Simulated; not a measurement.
An input meant for [RuNF4]- (RuNF₄⁻) (charge -1, singlet).

```yaml
crystal:
  periodic: [false, false, false]
  atoms:
    - {symbol: Ru, position_ang: [0.000195, -0.000490, 0.119912]}
    - {symbol: N, position_ang: [0.003127, -0.006473, 1.703990]}
    - {symbol: F, position_ang: [1.828947, 0.013762, -0.459102]}
    - {symbol: F, position_ang: [-0.012743, 1.831522, -0.448749]}
    - {symbol: F, position_ang: [-1.830566, -0.010340, -0.452875]}
    - {symbol: F, position_ang: [0.011040, -1.827991, -0.463177]}
basis:
  gaussian: {orbitals: ANO-RCC-VTZP}
total_charge: -1
magnetization: {spin_polarized: true, initial_magnetization: 1}
hamiltonian: {xc: {name: PBEsol}}
output: {forces: true}
```

```sh
$ dft run in.yaml --threads 4 --pin off --events-out ev --progress --plain --max-ram 3916MiB
```

(1) Predict how the program answers.

## Answers

(1) The program refused the input. The number of unpaired electrons doesn't fit the electron count.
```
Error: a molecule whose nuclei and cores have a total charge of 87 cannot have a net charge of -1 together with 1 unpaired electrons
```

Run time: the run behind this (6 atoms in its input) lasted 0.05 s of wall time on 4 threads of Arm Neoverse V2. The host was shared, and the program was a development build.
